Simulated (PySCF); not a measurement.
# Telling isomers of C$_{6}$H$_{11}$NO$_{2}$ apart by NMR

[PySCF: NMR shieldings at PBE0/pcSseg-1/GIAO; GFN2-xTB structure; one conformer; relativity neglected; no solvent model; rapidly exchanging positions averaged]

Scale: 1H, 13C vs TMS (reference shieldings calculated alike). Where no couplings were computed, multiplicities follow the n + 1 count of equivalent neighbours, and m marks all less simple cases (inequivalent or close neighbours, rings, F or P nearby). Shifts are as computed. Against solution values, carbons near 30 ppm lie about +3 ppm off and those near 130 ppm about +5 ppm. Of 1211 compounds with measured shifts, 218 miss one by over three times the rms of a fit or turn the order of signals round; such compounds aren't used in these exercises.

(1) Tabulate the signals of `CCOC/N=C\C(C)=O`, `O=[N+]([O-])C1CCCCC1` and their relative energies.

(2) What is the quickest way to tell CCOC/N=C\C(C)=O from O=[N+]([O-])C1CCCCC1?

Results:

(1) 
| SMILES | carbon types | δC | δH | E rel. (kcal/mol) |
| --- | --- | --- | --- | --- |
| CCOC/N=C\C(C)=O | 1×C 1×CH 2×CH2 2×CH3 | 213.9, 164.3, 90.4, 70.1, 31.1, 16.5 | 7.57 (s, 1H), 5.38 (s, 2H), 3.42 (q, 2H), 2.35 (s, 3H), 1.13 (t, 3H) | 0.0 |
| O=[N+]([O-])C1CCCCC1 | 1×CH 5×CH2 | 85.1, 36.1, 28.6, 28.1 | 4.16 (m, 1H), 2.20 (m, 2H), 1.99 (m, 2H), 1.90 (m, 2H), 1.72 (m, 1H), 1.25 (m, 2H), 1.23 (m, 1H) | 14.1 |

Energies are electronic energies at PBE0/pcSseg-1 on these geometries, without zero-point or thermal terms, each for the one conformer computed, which needn't be the lowest.

(2) Count the carbon signals: 6 against 4. The first has a ketone carbonyl carbon (C) at 213.9 ppm, the second an sp3 CH bonded to N at 85.1 ppm. In the proton spectra the most deshielded non-exchanging signals are 7.57 (s, 1H) and 4.16 (m, 1H).

Time and hardware: of two timed runs behind this (PBE0/pcSseg-1 NMR shielding; inputs of 20 atoms), the shorter needed 33 s of wall time and the longer 73 s, on one thread of Arm Neoverse N1 (where recorded). Some hosts were shared with other jobs, which can slow a run.
